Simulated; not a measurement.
Correlation energies from several functionals, in hartree. Species: Yb41+ [Ar] 3d10 4s1; Kr3+ [Ar] 3d10 4s2 4p3. Calculated with a radial shooting solver on a logarithmic mesh with Libxc functionals: non-relativistic Kohn-Sham, r2SCAN, spin-polarised, spherical densities, point nucleus; meta-GGA in the generalised Kohn-Sham scheme. Every spin shell is full or empty, so the densities are truly spherical. Functionals are evaluated on that one density, not self-consistently.

functional    Yb41+     Kr3+
PW92        -3.6234  -3.0860
VWN5        -3.6357  -3.1007
Chachiyo    -3.5987  -3.0404
PBE         -1.6732  -1.6302
AM05        -3.3695  -2.8546
TPSS        -1.6752  -1.6336
SCAN        -1.6756  -1.6327
r2SCAN      -1.6837  -1.6459
B95         -2.3781  -1.9800

Of two timed runs behind this, the shorter took 0.19 s of wall time and the longer 0.24 s, on one thread (processor not recorded).
